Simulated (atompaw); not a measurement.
# How hard is this Pb (Z = 82) PAW (atompaw) potential?

Pb (Z = 82), PAW, made with atompaw 4.2.0.5 (PBE, scalar-relativistic). Core [Xe] 4f14, reference 5d10 6s2 6p2. Waves: 6s (bound): rc 1.85 bohr; 6s channel at 0.85 Ry: rc 2.60 bohr; 6p (bound): rc 2.60 bohr; 6p channel at 1.2 Ry: rc 2.60 bohr; 5d (bound): rc 2.60 bohr; 5d channel at 3.7 Ry: rc 2.60 bohr. Local part: troulliermartins scheme with l = 3 at 0 Ry, radius 2.25 bohr. Core correction: smooth core density matched at 1.95 bohr. Augmentation charge: sinc compensation charge, radius 2.20 bohr; PAW radius 2.60 bohr; waves and projectors: custom polynom2 7 10 vanderbiltortho.

The pseudo-atom Hamiltonian at the reference potential is diagonalised in spherical Bessel functions j_l(qr) that vanish at 20 bohr, with q² up to the cutoff. All-electron valence levels (Ry): 6s -0.8849, 6p -0.2571, 5d -1.5565.

Task: How do the lowest levels (Ry) of each channel move with the cutoff, and are there ghosts?

Result:

| cutoff (Ry) | s #1 | s #2 | p #1 | d #1 | f #1 | f #2 | Σ f·Δε (mRy) |
| --- | --- | --- | --- | --- | --- | --- | --- |
| 8 | -0.8719 | -0.0414 | -0.2525 | -1.4983 | 0.1025 | 0.2209 | 616.8 |
| 12 | -0.8831 | -0.0421 | -0.2563 | -1.5374 | 0.1025 | 0.2208 | 196.4 |
| 21 | -0.8849 | -0.6093 | -0.2568 | -1.5528 | 0.1025 | 0.2208 | 37.5 |
| 30 | -0.8849 | -0.8039 | -0.2570 | -1.5552 | 0.1025 | 0.2208 | 12.9 |
| 45 | -0.8849 | -0.8228 | -0.2571 | -1.5561 | 0.1025 | 0.2208 | 4.3 |
| 55 | -0.8849 | -0.8238 | -0.2571 | -1.5562 | 0.1025 | 0.2208 | 2.8 |
| 80 | -0.8850 | -0.8273 | -0.2571 | -1.5564 | 0.1025 | 0.2208 | 0.9 |
| 100 | -0.8850 | -0.8275 | -0.2571 | -1.5565 | 0.1025 | 0.2208 | 0.4 |
| 400 | -0.8850 | -0.8277 | -0.2571 | -1.5565 | 0.1025 | 0.2208 | 0.0 |

Result: ghost state, extra bound levels that the all-electron valence spectrum of the same l lacks: s at -11.3 eV (a true bound ghost makes a file unfit for plane-wave use); 10 mRy is reached at 35 Ry and 1 mRy at 80 Ry.

Run time: the atompaw run behind this needed 20 s on one thread (processor not recorded).
